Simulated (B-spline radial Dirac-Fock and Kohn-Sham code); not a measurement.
Mt⁷⁷⁺: scattering cross sections and density moments

System: Mt⁷⁷⁺, [Ar] 3d10 4s2 4p2 (predicted ground configuration).

Input file task.json (cfg lists n, l and occupation; rrms is the nuclear radius in fm):

```json
{"items": [{
  "Z": 109,
  "q": 77,
  "cfg": [[1, 0, 2], [2, 0, 2], [2, 1, 6], [3, 0, 2], [3, 1, 6], [3, 2, 10], [4, 0, 2], [4, 1, 2]],
  "A": 277,
  "rrms": 6.0196,
  "do": ["scatter"],
  "s": [0.0, 0.05, 0.06, 0.08, 0.1, 0.12, 0.15, 0.19, 0.24, 0.3, 0.37, 0.46, 0.58, 0.72, 0.89, 1.11, 1.39, 1.73, 2.16, 2.69, 3.35, 4.17, 5.2],
  "pz": [0, 0.1, 0.2, 0.3, 0.4, 0.5, 0.6, 0.8, 1.0, 1.2, 1.4, 1.6, 1.8, 2.0, 2.5, 3.0, 4.0, 5.0, 7.0, 10.0, 15.0, 20.0, 30.0, 40.0, 60.0, 100.0],
  "hv_scatter": [1000, 8047.8, 10000, 30000, 50000, 100000, 500000, 1000000]
}]}
```

Run with: `python xray_run.py task.json out`

Calculated with a radial finite-basis atomic code, using Dirac-Fock orbitals of the configuration average with a finite nucleus.

```
Sum of ⟨r⟩                          : 3.268 bohr
Sum of ⟨r²⟩                         : 0.5135 bohr²
Sum of ⟨1/r⟩                        : 895.29 per bohr
Langevin diamagnetic susceptibility : -0.407 × 10⁻⁶ cm³/mol
Lamb shielding (α²/3)Σ⟨1/r⟩         : 15890 ppm
```

Coherent scattering is the Thomson cross section weighted by f₀², without anomalous dispersion; incoherent scattering is Klein-Nishina weighted by S. The Lamb formula is the non-relativistic shielding expression. Electron correlation is left out. A dash stands where the photon energy is too low for the impulse approximation behind that column.

| hν (keV) | coherent (b) | incoherent (b) | incoherent per electron (b) |
| --- | --- | --- | --- |
| 1 | 680.7 | – | – |
| 8.0478 | 648.9 | – | – |
| 10 | 632.6 | – | – |
| 30 | 407.5 | 3.788 | 0.118 |
| 50 | 247.7 | 6.009 | 0.188 |
| 100 | 97.45 | 8.740 | 0.273 |
| 500 | 6.872 | 8.326 | 0.260 |
| 1000 | 1.927 | 6.452 | 0.202 |

Incoherent scattering overtakes coherent scattering between 100 and 500 keV.
